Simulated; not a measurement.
The numbers below are computed, except where a source is named.
Species: Lv. Configuration: [Rn] 5f14 6d10 7s2 7p4 (a chosen configuration; the ground configuration is not known). Code: a radial shooting solver on a logarithmic mesh with Libxc functionals. Model: scalar-relativistic Kohn-Sham, LDA (Slater exchange, Perdew-Wang correlation), spin-polarised, spherical densities, point nucleus; open shells are filled with parallel spins first (spin-orbit coupling, left out, can overturn this in heavy ions).

Local quantities along the radius. ELF = 1/(1 + alpha^2) is the electron localisation function; alpha = (tau - tau_W)/tau_unif compares the Pauli kinetic energy density with that of the uniform gas (summed over spins). tau is taken from the large components.

```
   r/bohr * ELF (the largest magnitude, 1, reaches the edge; | marks zero)
0.0004332 |                                                      *
0.0005966 |                                                      *
0.0008216 |                                                      *
 0.001131 |                                                      *
 0.001558 |                                                      *
 0.002146 |                                                      *
 0.002955 |                                                      *
  0.00407 |                                                     *
  0.00556 |                                                  *
 0.007656 |                                     *
  0.01054 |                    *
  0.01452 |                   *
     0.02 |                                 *
  0.02754 |                                         *
  0.03792 |                                *
  0.05222 |                  *
  0.07192 |                               *
  0.09904 |                                   *
   0.1364 |                  *
   0.1878 |                                *
   0.2587 |                                 *
   0.3562 |                *
   0.4906 |                                  *
   0.6756 |                          *
   0.9229 |                         *
    1.271 |                              *
     1.75 |                         *
     2.41 |                         *
    3.319 |                            *
    4.571 |                     *
    6.295 |    *
    8.669 *
```

On this mesh the ELF has minima near r = 0.012, 0.052, 0.14, 0.36, 0.79, 2.1 bohr, which separate the shells, and maxima near 0.028 (0.76), 0.084 (0.69), 0.22 (0.70), 0.49 (0.64), 1.3 (0.56), 3.3 (0.53).

Self-consistent cycle (total energy in hartree, residual of the potential): 1: -51885.40250, 2e+01; 2: -51887.48452, 1e+01; 3: -51882.29096, 2e+00; 4: -51881.05748, 2e-01; 5: -51881.02021, 2e-02; 6: -51881.02750, 2e-03; 7: -51881.02801, 5e-04; 8: -51881.02810, 3e-04; 9: -51881.02810, 1e-04; 10: -51881.02810, 2e-05; 11: -51881.02810, 1e-06; 12: -51881.02810, 3e-08; 13: -51881.02810, 1e-08.

Time and hardware: the run behind this needed 0.41 s of wall time on one thread of Arm Neoverse V2. The host was shared, so the time is rough.
